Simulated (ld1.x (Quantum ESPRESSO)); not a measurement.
# Reading a pseudo-wave (Cm (Z = 96))

Columns: radius, all-electron u(r) and pseudo u(r) of the 6s shell (level -59.18 eV) of curium in the configuration [Xe] 4f14 5d10 5f7 6s2 6p6 6d1 7s1.5 7p0; PW91, scalar-relativistic, TM semilocal scheme, ld1.x (Quantum ESPRESSO) 7.5.

| r (bohr) | all-electron | pseudo |
| --- | --- | --- |
| 0.105 | 0.2905 | -0.0462 |
| 0.210 | -0.3717 | -0.0961 |
| 0.315 | -0.1065 | -0.1537 |
| 0.420 | 0.4449 | -0.2232 |
| 0.525 | 0.5755 | -0.3088 |
| 0.630 | 0.3250 | -0.4137 |
| 0.735 | -0.0786 | -0.5377 |
| 0.840 | -0.4664 | -0.6750 |
| 0.945 | -0.7607 | -0.8121 |
| 1.050 | -0.9455 | -0.9293 |
| 1.155 | -1.0334 | -1.0061 |
| 1.260 | -1.0473 | -1.0307 |
| 1.365 | -1.0101 | -1.0044 |
| 1.470 | -0.9408 | -0.9399 |
| 1.575 | -0.8541 | -0.8541 |
| 1.680 | -0.7606 | -0.7606 |
| 1.785 | -0.6672 | -0.6672 |
| 1.890 | -0.5783 | -0.5783 |
| 1.995 | -0.4965 | -0.4965 |
| 2.100 | -0.4230 | -0.4230 |
| 2.205 | -0.3580 | -0.3580 |
| 2.310 | -0.3014 | -0.3014 |
| 2.415 | -0.2526 | -0.2526 |
| 2.520 | -0.2109 | -0.2109 |
| 2.625 | -0.1755 | -0.1755 |
| 2.730 | -0.1457 | -0.1457 |

Q: How many radial nodes do the two functions have?

A: The all-electron 6s function has n − l − 1 = 5 (the table is too coarse to show those close to the nucleus); the pseudo-wave has 0, since the states of the same l below it are removed with the core.

Q: At about which radius was the pseudo-wave matched?

A: 1.65 bohr, where the columns begin to agree (steps of 0.10 bohr).

Q: Where does each function peak?

A: Outermost all-electron maximum near 1.26 bohr, pseudo maximum near 1.26 bohr (to the table’s step).

Q: Is the pseudo-wave norm-conserving?

A: Yes: the TM semilocal scheme keeps the norm inside the radius equal to the all-electron one, which fixes the energy derivative of the logarithmic derivative at the level.

The calculation behind this needed 3.4 s on one thread (processor not recorded).
